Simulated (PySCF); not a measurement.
Telling isomers of C7H14N2 apart by NMR

In vacuum, non-relativistic Hamiltonian, one averaged value for each set of equivalent atoms, one conformer. σ from GIAO-PBE0/pcSseg-1; structure optimised with GFN2-xTB; PySCF.

References, each an isolated molecule treated in the same way: TMS for ¹H, ¹³C. Where no couplings were computed, multiplicities follow the n + 1 count of equivalent neighbours, and m marks all less simple cases (inequivalent or close neighbours, rings, F or P nearby). Shifts are as computed. Against solution values, carbons near 30 ppm lie about +3 ppm off and those near 130 ppm about +5 ppm. Of 1211 compounds with measured shifts, 218 miss one by over three times the rms of a fit or turn the order of signals round; such compounds aren't used in these exercises. OH and NH positions are gas-phase values without hydrogen bonding to other molecules.

(1) Tabulate the signals of `CC(C)C1=NN(C)CC1`, `CNN=C1CCCCC1`, `C=CN(C1CC1)N(C)C`, `C/C=N\N=C(/C)C(C)C` and their relative energies.

(2) What is the quickest way to tell CC(C)C1=NN(C)CC1 from C/C=N\N=C(/C)C(C)C?

(3) What is the quickest way to tell CC(C)C1=NN(C)CC1 from C=CN(C1CC1)N(C)C?

(4) What is the quickest way to tell CNN=C1CCCCC1 from C/C=N\N=C(/C)C(C)C?

Answers

(1) 
```json
{"SMILES": "CC(C)C1=NN(C)CC1", "carbon types": "1×C 1×CH 2×CH2 3×CH3", "δC": "153.0, 55.6, 42.8, 34.0, 32.7, 23.1", "δH": "3.11 (m, 2H), 2.88 (s, 3H), 2.82 (sept, 1H), 2.69 (m, 2H), 1.08 (d, 6H)", "E rel. (kcal/mol)": "0.7"}
{"SMILES": "CNN=C1CCCCC1", "carbon types": "1×C 5×CH2 1×CH3", "δC": "140.7, 42.3, 41.1, 32.8, 31.2, 31.0, 26.5", "δH": "4.16 (br s, 1H), 3.20 (s, 3H), 2.18 (m, 2H), 1.99 (m, 2H), 1.62 (m, 2H), 1.57 (m, 2H), 1.56 (m, 2H)", "E rel. (kcal/mol)": "0.0"}
{"SMILES": "C=CN(C1CC1)N(C)C", "carbon types": "2×CH 3×CH2 2×CH3", "δC": "139.1, 84.6, 46.1, 33.7, 10.8", "δH": "6.44 (m, 1H), 4.11 (m, 1H), 3.98 (m, 1H), 2.44 (s, 6H), 2.21 (m, 1H), 0.74 (m, 2H), 0.65 (m, 2H)", "E rel. (kcal/mol)": "45.7"}
{"SMILES": "C/C=N\\N=C(/C)C(C)C", "carbon types": "1×C 2×CH 4×CH3", "δC": "143.9, 130.0, 39.3, 22.4, 16.4, 15.0", "δH": "6.45 (q, 1H), 2.10 (sept, 1H), 1.68 (s, 3H), 1.64 (d, 3H), 1.17 (d, 6H)", "E rel. (kcal/mol)": "12.4"}
```

Energies are electronic energies at PBE0/pcSseg-1 on these geometries, without zero-point or thermal terms, each for the one conformer computed, which needn't be the lowest.

(2) Both give the same number of carbon signals, but DEPT or the intensities differ. The first has an sp3 CH2 bonded to N at 55.6 ppm, the second a C=N carbon (CH) at 130.0 ppm. Their most deshielded carbons lie at 153.0 and 143.9 ppm. In the proton spectra the most deshielded non-exchanging signals are 3.11 (m, 2H) and 6.45 (q, 1H).

(3) Count the carbon signals: 6 against 5. The first has a C=N carbon (C) at 153.0 ppm, the second an alkene carbon bearing nitrogen (CH) at 139.1 ppm. In the proton spectra the most deshielded non-exchanging signals are 3.11 (m, 2H) and 6.44 (m, 1H).

(4) Count the carbon signals: 7 against 6. The first has an sp3 CH2 in a ring at 42.3 ppm, the second a C=N carbon (CH) at 130.0 ppm. Their most deshielded carbons lie at 140.7 and 143.9 ppm. In the proton spectra the most deshielded non-exchanging signals are 3.20 (s, 3H) and 6.45 (q, 1H).

Timing: 4 timed runs behind this (PBE0/pcSseg-1 NMR shielding; inputs of 23 atoms) took 39 s to 2.2 min of wall time each, on one thread of Arm Neoverse N1 or Arm Neoverse V2 (where recorded). Some hosts were shared with other jobs.
